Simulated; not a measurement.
Isolated molecules relaxed with PBE0-D4/def2-TZVP; ΔE leaves out vibrations. CCSD(T)/CBS adds triple-zeta CCSD(T) − MP2 to the extrapolated MP2 energy (def2 sets, frozen cores). This one scheme is used for every species. Functionals use def2-TZVPP. For Ge outer-core shells are correlated without core-valence functions, which leaves a few kJ/mol of doubt a bond. Scalar relativity is left out up to krypton. Each species was taken in one conformer, which may not be the lowest.

`Cl[B](Cl)[GeH3]` + `CCN` → `NC[CH2][GeH3]` + `ClBCl`  (formal exchange of groups at a Ge–B bond)

(1) Is it downhill or uphill in electronic energy at CCSD(T)/CBS, and by how much? (Best estimate.)

(2) What do these levels give: PBE0-D4, ωB97X-V, r2SCAN, MP2/def2-QZVPP, HF/CBS(def2), MP2/CBS(def2)? (Estimate.)

Largest T1 diagnostic among the species: 0.013.

Answers

(1) The calculation gave: Uphill: ΔE = +10.0 kJ/mol.

(2) The calculation gave: PBE0-D4 16.1, ωB97X-V 10.8, r2SCAN 15.8, MP2/def2-QZVPP 5.8, HF/CBS(def2) 3.5, MP2/CBS(def2) 6.8 kJ/mol.

From PBE to PBE0 (25 % exact exchange), in def2-TZVPP and without D4, ΔE moves by −3.4 kJ/mol.

Wall times of runs on species here (4 to 13 atoms): PBE0-D4/def2-TZVPP single point (4 runs), 1.1 to 2.8 s each; CCSD(T)/def2-TZVPP single point (4 runs), 3.9 s to 3.4 min each. They ran on 2 to 4 threads of AMD EPYC 7R13 or Arm Neoverse V2 (where recorded). Some hosts were shared, so the times are rough. The program was a development build.
